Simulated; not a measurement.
All-electron atom: Te3+ in [Kr] 4d10 5s1 5p1 5d1 (not the ground configuration).

Calculated with a radial shooting solver on a logarithmic mesh with Libxc functionals: Dirac Kohn-Sham, RPBE, spin-unpolarised, spherical densities, finite nucleus; open shells fill j = l - 1/2 first; Fermi nuclear charge, rms radius 4.7423 fm.

Energy parts (hartree):
part                        energy
total                  -6794.04040
kinetic                 7184.83463
electron-nucleus      -16441.97380
Hartree                 2638.44322
exchange-correlation    -175.34445

Orbitals (lengths in bohr, moments of r in powers of bohr):
[
 {"orbital": "1s1/2", "occ.": "2", "eigenvalue (hartree)": "-1162.813", "<1/r>": "55.58"},
 {"orbital": "2s1/2", "occ.": "2", "eigenvalue (hartree)": "-179.3530", "<1/r>": "12.94"},
 {"orbital": "2p1/2", "occ.": "2", "eigenvalue (hartree)": "-168.1076", "<1/r>": "12.92"},
 {"orbital": "2p3/2", "occ.": "4", "eigenvalue (hartree)": "-158.0210", "<1/r>": "11.96"},
 {"orbital": "3s1/2", "occ.": "2", "eigenvalue (hartree)": "-36.72562", "<1/r>": "4.604"},
 {"orbital": "3p1/2", "occ.": "2", "eigenvalue (hartree)": "-32.10373", "<1/r>": "4.513"},
 {"orbital": "3p3/2", "occ.": "4", "eigenvalue (hartree)": "-30.22327", "<1/r>": "4.276"},
 {"orbital": "3d3/2", "occ.": "4", "eigenvalue (hartree)": "-22.07808", "<1/r>": "4.127"},
 {"orbital": "3d5/2", "occ.": "6", "eigenvalue (hartree)": "-21.68488", "<1/r>": "4.066"},
 {"orbital": "4s1/2", "occ.": "2", "eigenvalue (hartree)": "-7.31298", "<1/r>": "1.835"},
 {"orbital": "4p1/2", "occ.": "2", "eigenvalue (hartree)": "-5.72388", "<1/r>": "1.723"},
 {"orbital": "4p3/2", "occ.": "4", "eigenvalue (hartree)": "-5.36684", "<1/r>": "1.647"},
 {"orbital": "4d3/2", "occ.": "4", "eigenvalue (hartree)": "-2.82552", "<1/r>": "1.392"},
 {"orbital": "4d5/2", "occ.": "6", "eigenvalue (hartree)": "-2.77077", "<1/r>": "1.373"},
 {"orbital": "4f5/2", "occ.": "0", "eigenvalue (hartree)": "-0.49516", "<1/r>": "0.4847"},
 {"orbital": "4f7/2", "occ.": "0", "eigenvalue (hartree)": "-0.49433", "<1/r>": "0.4819"},
 {"orbital": "5s1/2", "occ.": "1", "eigenvalue (hartree)": "-1.65058", "<1/r>": "0.6897"},
 {"orbital": "5p1/2", "occ.": "1", "eigenvalue (hartree)": "-1.26524", "<1/r>": "0.6028"},
 {"orbital": "5p3/2", "occ.": "0", "eigenvalue (hartree)": "-1.21811", "<1/r>": "0.5815"},
 {"orbital": "5d3/2", "occ.": "1", "eigenvalue (hartree)": "-0.71041", "<1/r>": "0.4234"},
 {"orbital": "5d5/2", "occ.": "0", "eigenvalue (hartree)": "-0.70512", "<1/r>": "0.4201"},
 {"orbital": "6s1/2", "occ.": "0", "eigenvalue (hartree)": "-0.65314", "<1/r>": "0.3237"}
]

The highest occupied level is 5d3/2 at -19.331 eV. The configuration is held as typed, so some empty levels lie below it. Summed over all electrons, <r^2> = 38.26 bohr^2, which gives a Langevin (diamagnetic) susceptibility term of -30.3 x 10^-6 cm^3/mol. The density falls to 0.001 e/bohr^3 at r = 4.11 bohr. The electron density at the nucleus is 2.281e+05 e/bohr^3.

Run time: the calculation behind this took 0.16 s (wall time) on one thread (processor not recorded).
